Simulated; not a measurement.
Series: Si29H36 with surface Si-H replaced by Si-NH2. Isolated molecules, 0 K electronic values unless said otherwise. Each species was relaxed from one start; no search for lower structures was made at this level. All members: neutral, multiplicity 1. Level: PBE0-D3(BJ)/def2-SVP // PBE-D3(BJ)/def2-SVP, beside PBE-D3(BJ)/def2-SVP at the same geometries.

| species | HOMO–LUMO gap, PBE (eV) | HOMO–LUMO gap, PBE0-D3(BJ) (eV) |
|---|---|---|
| Si29H27(NH2)9 nanodot, groups spread as far apart as possible | 2.76 | 4.48 |
| Si29H30(NH2)6 nanodot, groups spread as far apart as possible | 2.89 | 4.62 |
| Si29H34(NH2)2 nanodot, groups spread as far apart as possible | 3.17 | 4.87 |
| Si29H32(NH2)4 nanodot, groups spread as far apart as possible | 3.18 | 4.88 |
| Si29H35(NH2)1 nanodot, groups spread as far apart as possible | 3.26 | 4.98 |
| Si29H36 nanodot | 3.78 | withheld |

Q: Fit y = a + b·x, y being the HOMO–LUMO gap at the first level, to the 5 complete rows by least squares, with x = the PBE value in eV. Give a, b and the rms residual, and predict the withheld value.

A: Means of the 5 rows: x̄ = 3.052, ȳ = 4.766 eV. Σ(x − x̄)² = 0.18508 and Σ(x − x̄)(y − ȳ) = 0.17854, so b = 0.965 and a = ȳ − b·x̄ = 1.821 eV. The rms residual is 0.010 eV. At x = 3.78 the line gives 5.47 eV, outside the range of the fitted rows. The run for Si29H36 nanodot gave 5.35 eV, so the line is off by 0.12 eV, more than twice the rms residual.

Codes: unnamed code.
